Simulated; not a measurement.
All-electron atom: Mg IV in [He] 2s2 2p5. All-electron calculation, Dirac Kohn-Sham, LDA (Slater exchange, VWN5 correlation), spin-unpolarised, spherical densities, finite nucleus; open shells fill j = l - 1/2 first; Fermi nuclear charge, rms radius 3.057 fm. Program: a radial shooting solver on a logarithmic mesh with Libxc functionals.

Normalised radial functions P(r) = r R(r) (large component), r in bohr:

r	2s1/2	2p3/2	3p1/2
0.009666	0.1823	0.0050	0.0019
0.01229	0.2242	0.0079	0.0030
0.0155	0.2715	0.0124	0.0046
0.0197	0.3271	0.0195	0.0072
0.02504	0.3882	0.0306	0.0112
0.03184	0.4516	0.0474	0.0174
0.04047	0.5116	0.0729	0.0266
0.05145	0.5591	0.1106	0.0402
0.06541	0.5809	0.1651	0.0598
0.08315	0.5598	0.2416	0.0871
0.1057	0.4763	0.3451	0.1239
0.1344	0.3132	0.4784	0.1707
0.1708	0.0621	0.6394	0.2260
0.2154	-0.2542	0.8119	0.2828
0.2739	-0.6209	0.9869	0.3348
0.3482	-0.9624	1.1267	0.3642
0.4426	-1.1976	1.1941	0.3507
0.5626	-1.2600	1.1599	0.2751
0.7153	-1.1325	1.0178	0.1265
0.9093	-0.8623	0.7922	-0.0891
1.156	-0.5440	0.5330	-0.3405
1.469	-0.2741	0.2991	-0.5683
1.868	-0.1048	0.1334	-0.6988
2.356	-0.0298	0.0465	-0.6839
2.995	-0.0053	0.0109	-0.5333
3.807	-0.0006	0.0016	-0.3214
4.84	0.0000	0.0001	-0.1424
6.153	0.0000	0.0000	-0.0431
7.822	0.0000	0.0000	-0.0081

2s1/2: eigenvalue -128.44 eV, 1 radial node at r = 0.179 bohr, <r> = 0.674 bohr, 90 % of the charge inside 1.06 bohr. 2p3/2: eigenvalue -96.183 eV, 0 radial nodes, <r> = 0.642 bohr, 90 % of the charge inside 1.08 bohr. 3p1/2 (empty): eigenvalue -24.203 eV, 1 radial node at r = 0.829 bohr, <r> = 2.34 bohr, 90 % of the charge inside 3.53 bohr.

Cost: the run behind this took 0.05 s (wall time) on one thread (processor not recorded).
